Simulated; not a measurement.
Species: Lr3+. Configuration: [Rn] 5f14. All-electron calculation, scalar-relativistic Kohn-Sham, TASK exchange with Perdew-Wang LDA correlation, spin-polarised, spherical densities, finite nucleus; meta-GGA in the generalised Kohn-Sham scheme; Fermi nuclear charge, rms radius 5.95 fm (estimated from 0.836 A^(1/3) + 0.57 fm). Program: a radial shooting solver on a logarithmic mesh with Libxc functionals.

Unscreened Slater integrals over Kohn-Sham orbitals (hartree). They are taken over the spin-up orbitals.

| integral | value |
|---|---|
| F0(5f,5f) | 0.93456 |
| F2(5f,5f) | 0.46383 |
| F4(5f,5f) | 0.30353 |
| F6(5f,5f) | 0.22323 |
| F0(5f,6p) | 0.70506 |
| F2(5f,6p) | 0.29809 |
| G2(5f,6p) | 0.17889 |
| G4(5f,6p) | 0.13439 |
| F0(5f,6s) | 0.82421 |
| G3(5f,6s) | 0.24260 |
| F0(5f,5d) | 1.0686 |
| F2(5f,5d) | 0.51895 |
| F4(5f,5d) | 0.33895 |
| G1(5f,5d) | 0.63082 |
| G3(5f,5d) | 0.39121 |
| G5(5f,5d) | 0.27989 |
| F0(6p,6p) | 0.61302 |
| F2(6p,6p) | 0.33570 |
| F0(6p,6s) | 0.67250 |
| G1(6p,6s) | 0.40786 |
| F0(6p,5d) | 0.75011 |
| F2(6p,5d) | 0.24403 |
| G1(6p,5d) | 0.068112 |
| G3(6p,5d) | 0.065641 |
| F0(6s,6s) | 0.76411 |
| F0(6s,5d) | 0.90124 |
| G2(6s,5d) | 0.15499 |
| F0(5d,5d) | 1.2756 |
| F2(5d,5d) | 0.67210 |
| F4(5d,5d) | 0.45874 |

The calculation behind this needed 0.38 s of wall time on one thread (processor not recorded).
